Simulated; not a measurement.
Po XXXIV, configuration [Kr] 4d10 4f5. Calculated with a radial shooting solver on a logarithmic mesh with Libxc functionals: Dirac Kohn-Sham, PBE, spin-unpolarised, spherical densities, point nucleus; open shells are shared between the two j in proportion to 2j + 1.

Unscreened Slater integrals over Kohn-Sham orbitals (hartree). Large and small components are both included. Empty in this configuration: 5s1/2.

integral,value
"F0(4f7/2,4f7/2)",2.4880
"F2(4f7/2,4f7/2)",1.3183
"F4(4f7/2,4f7/2)",0.86037
"F6(4f7/2,4f7/2)",0.62950
"F0(4f7/2,4f5/2)",2.5002
"F2(4f7/2,4f5/2)",1.3228
"F4(4f7/2,4f5/2)",0.86287
"G2(4f7/2,4f5/2)",1.3122
"G4(4f7/2,4f5/2)",0.85624
"G6(4f7/2,4f5/2)",0.62644
"F0(4f7/2,4d5/2)",2.3917
"F2(4f7/2,4d5/2)",1.1959
"F4(4f7/2,4d5/2)",0.77754
"G1(4f7/2,4d5/2)",1.2542
"G3(4f7/2,4d5/2)",0.85631
"G5(4f7/2,4d5/2)",0.62648
"F0(4f7/2,4d3/2)",2.4200
"F2(4f7/2,4d3/2)",1.2149
"G3(4f7/2,4d3/2)",0.87627
"G5(4f7/2,4d3/2)",0.63943
"F0(4f7/2,5s1/2)",1.6420
"G3(4f7/2,5s1/2)",0.18013
"F0(4f5/2,4f5/2)",2.5126
"F2(4f5/2,4f5/2)",1.3277
"F4(4f5/2,4f5/2)",0.86564
"F0(4f5/2,4d5/2)",2.4022
"F2(4f5/2,4d5/2)",1.1960
"F4(4f5/2,4d5/2)",0.77600
"G1(4f5/2,4d5/2)",1.2440
"G3(4f5/2,4d5/2)",0.84969
"G5(4f5/2,4d5/2)",0.62169
"F0(4f5/2,4d3/2)",2.4310
"F2(4f5/2,4d3/2)",1.2156
"G1(4f5/2,4d3/2)",1.2922
"G3(4f5/2,4d3/2)",0.87738
"F0(4f5/2,5s1/2)",1.6454
"G3(4f5/2,5s1/2)",0.17771
"F0(4d5/2,4d5/2)",2.3426
"F2(4d5/2,4d5/2)",1.1958
"F4(4d5/2,4d5/2)",0.81157
"F0(4d5/2,4d3/2)",2.3679
"F2(4d5/2,4d3/2)",1.2059
"G2(4d5/2,4d3/2)",1.1988
"G4(4d5/2,4d3/2)",0.81385
"F0(4d5/2,5s1/2)",1.6261
"G2(4d5/2,5s1/2)",0.19224
"F0(4d3/2,4d3/2)",2.3943
"F2(4d3/2,4d3/2)",1.2181
"F0(4d3/2,5s1/2)",1.6338
"G2(4d3/2,5s1/2)",0.18521
"F0(5s1/2,5s1/2)",1.3701

Time and hardware: the run behind this took 0.19 s of wall time on one thread (processor not recorded).
